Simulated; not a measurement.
C$_{2}$H$_{6}$BO$_{2}$, charge +1, quintet, at a GFN2-xTB geometry of the parent state (a state made from the parent by changing its charge; the spin is typed, not shown lowest); MP2/def2-SVP.

The program was given this input:
Input:
```yaml
crystal:
  periodic: [false, false, false]
  atoms:
    - {symbol: C, position_ang: [2.57107882, 0.39812957, 0.27643580]}
    - {symbol: O, position_ang: [1.18896091, 0.12638107, 0.27170572]}
    - {symbol: B, position_ang: [0.00093507, -0.00662441, 0.00002942]}
    - {symbol: O, position_ang: [-1.17715504, -0.21001889, -0.27133430]}
    - {symbol: C, position_ang: [-2.58048468, -0.33149444, -0.27673172]}
    - {symbol: H, position_ang: [2.72426115, 1.46650936, 0.43936468]}
    - {symbol: H, position_ang: [3.02888197, -0.17135893, 1.08740417]}
    - {symbol: H, position_ang: [3.00306109, 0.09881213, -0.67998314]}
    - {symbol: H, position_ang: [-2.91391717, -0.73034551, 0.68278765]}
    - {symbol: H, position_ang: [-3.02319774, 0.65128439, -0.44876934]}
    - {symbol: H, position_ang: [-2.86177643, -1.01248767, -1.08214696]}
basis:
  gaussian:
    orbitals: def2-SVP
total_charge: 1
magnetization: {spin_polarized: true, initial_magnetization: 4}
correlation: {method: mp2}
```

What the program printed (banner, timings and long lists left out):

```
Functional definition: HF
1002 factors; integrals over basis functions are off by at most 1.2e-3 eV
mean field evaluation 1: about -6862.6359 eV, gradient 3.4e1 eV
mean field evaluation 2: about -6862.8368 eV, gradient 3.4e1 eV
mean field evaluation 4: about -6870.1500 eV, gradient 6.5e0 eV
mean field evaluation 8: about -6872.3862 eV, gradient 1.5e0 eV
mean field evaluation 16: about -6873.0332 eV, gradient 1.0e1 eV
mean field evaluation 32: about -6875.5141 eV, gradient 3.3e-8 eV
mean field evaluation 64: about -6875.4295 eV, gradient 2.2e-3 eV
mean field evaluation 96: about -6875.5138 eV, gradient 2.0e-1 eV
mean field evaluation 128: about -6875.5139 eV, gradient 7.5e-2 eV
mean field evaluation 160: about -6863.7325 eV, gradient 3.0e1 eV
mean field evaluation 192: about -6870.6871 eV, gradient 7.8e0 eV
mean field evaluation 224: about -6872.1699 eV, gradient 1.5e0 eV
mean field evaluation 256: about -6872.9204 eV, gradient 3.4e0 eV
mean field -6875.51406745 eV, -252.6704815878 hartree, gradient 6.0e-8 eV, S^2 6.016715; 14 other end points of the search recorded, 0 dependent functions left out
5 core orbitals not correlated
reference -6875.51406745 eV, -252.6704815878 hartree; 16, 12 occupied and 79, 83 virtual orbitals, 1002 factors
second order -16.71347637 eV of doubles, -0.00000000 eV of singles
Total energy: -6892.22754382 eV, -253.2846905157 hartree
```
